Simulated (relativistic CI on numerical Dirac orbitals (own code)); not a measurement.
## Electric-dipole lines of Sg⁶⁷⁺

Calculated at this level of theory: Dirac-Coulomb-Breit CI, separate exchange-only KLI orbitals for each configuration, QED by a radiative potential, unscaled Slater integrals (own radial code, finite nucleus).

Configuration list (outside the closed core [Ar] 3d10): 4s2 4p6 4d3, 4s2 4p6 4d2 4f, 4s2 4p5 4d4, 4s 4p6 4d4, 4s 4p6 4d3 4f, 4s2 4p6 4d 4f 5s, 4s2 4p6 4d2 5s, 4s2 4p6 4d2 5p, 4s2 4p6 4d2 5d, 4s2 4p5 4d3 5s, 4s2 4p6 4d 4f2, 4s2 4p6 4f3, 4s 4p6 4d 4f3, 4s2 4p6 4f2 5s, 4s2 4p6 4f2 5p, 4s2 4p6 4d 5s2, 4s2 4p6 4f 5s2, 4s 4p6 4d 4f 5s2, 4s2 4p6 5s2 5p. Double excitations out of closed p, d and f shells are left out; levels of such configurations are missing from the list, as are those of other unlisted configurations, and high levels can miss mixing partners. These lack a partner that the ground configuration has and come out too high: 4s2 4p6 4d2 5d, 4s2 4p5 4d3 5s.

```csv
λ vac (Å),Lower,Upper,A (s⁻¹),gf,Branching (%)
24.699,4s2 4p6 4d3 2D_3/2 [1],4s2 4p6 4d2 4f 2F°_5/2 [46],9.95e+12,5.46e+00,99.9
24.778,4s2 4p6 4d3 4F_5/2 [2],4s2 4p6 4d2 4f 4G°_5/2 [116],5.87e+12,3.24e+00,61.3
24.782,4s2 4p6 4d3 4F_5/2 [2],4s2 4p6 4d2 4f 4G°_7/2 [115],3.70e+12,2.73e+00,42.1
24.835,4s2 4p6 4d3 4P_3/2 [3],4s2 4p6 4d2 4f 4D°_3/2 [120],5.45e+12,2.02e+00,61.7
24.927,4s2 4p6 4d3 2D_3/2 [1],4s2 4p6 4d2 4f 2P°_3/2 [45],5.82e+12,2.17e+00,98.7
24.951,4s2 4p6 4d3 4P_3/2 [3],4s2 4p6 4d2 4f 4G°_5/2 [116],3.57e+12,2.00e+00,37.3
25.063,4s2 4p6 4d3 2H_9/2 [4],4s2 4p6 4d2 4f 4G°_9/2 [119],2.79e+12,2.63e+00,41.9
25.080,4s2 4p6 4d3 2G_7/2 [6],4s2 4p6 4d2 4f 4G°_9/2 [119],3.65e+12,3.45e+00,54.8
25.158,4s2 4p6 4d3 2G_7/2 [6],4s2 4p6 4d2 4f 4G°_7/2 [115],4.69e+12,3.56e+00,53.4
25.281,4s2 4p6 4d3 2H_9/2 [4],4s2 4p6 4d2 4f 2I°_11/2 [114],5.98e+12,6.88e+00,99.4
25.356,4s2 4p6 4d3 2D_5/2 [7],4s2 4p6 4d2 4f 2F°_5/2 [132],5.25e+12,3.04e+00,75.8
25.441,4s2 4p6 4d3 4F_7/2 [8],4s2 4p6 4d2 4f 4G°_9/2 [185],2.96e+12,2.87e+00,38.3
25.645,4s2 4p6 4d3 4F_9/2 [9],4s2 4p6 4d2 4f 4G°_9/2 [185],3.88e+12,3.83e+00,50.2
25.675,4s2 4p6 4d3 4F_9/2 [9],4s2 4p6 4d2 4f 2H°_11/2 [184],3.30e+12,3.91e+00,48.7
26.001,4s2 4p6 4d3 2F_7/2 [14],4s2 4p6 4d2 4f 2G°_9/2 [189],4.75e+12,4.81e+00,83.5
26.023,4s2 4p6 4d3 2H_11/2 [13],4s2 4p6 4d2 4f 2H°_11/2 [184],3.46e+12,4.21e+00,51.1
26.155,4s2 4p6 4d3 2H_11/2 [13],4s2 4p6 4d2 4f 2I°_13/2 [183],4.06e+12,5.83e+00,100.0
26.205,4s2 4p6 4d3 2H_9/2 [4],4s2 4p6 4d2 4f 2G°_9/2 [105],3.11e+12,3.20e+00,67.0
27.385,4s2 4p6 4d3 2H_11/2 [13],4s2 4p5 4d4 2G°_9/2 [179],4.45e+12,5.00e+00,87.0
27.516,4s2 4p6 4d3 4F_9/2 [9],4s2 4p5 4d4 4D°_7/2 [176],3.68e+12,3.35e+00,73.3
```

Terms are leading LS components. Brackets give the number of a level in order of energy, since labels repeat. The list gives strong lines, with weight on those to low levels, without lines whose two gauges differ by over a factor of 2.5, among the lowest 200 of 2172 levels, so that lines to higher ones, which can be the strongest, are missing. Levels whose partners in the same complex of configurations lie outside the list can be far off, and so can their lines. Rates are taken at the computed energies, electric ones in the length gauge.

At this charge energies of transitions that change n are usually good to better than 1 %, and those within a shell (Δn = 0) to a few per cent.

LS names give the leading component of a level, which can be under half, so a name can repeat, a term be missing and a line seem to break the LS rules.

The run behind this took 1.3 s of wall time on one thread of Intel Xeon 6975P-C (Granite Rapids). The host was shared with other jobs, which can slow a run.
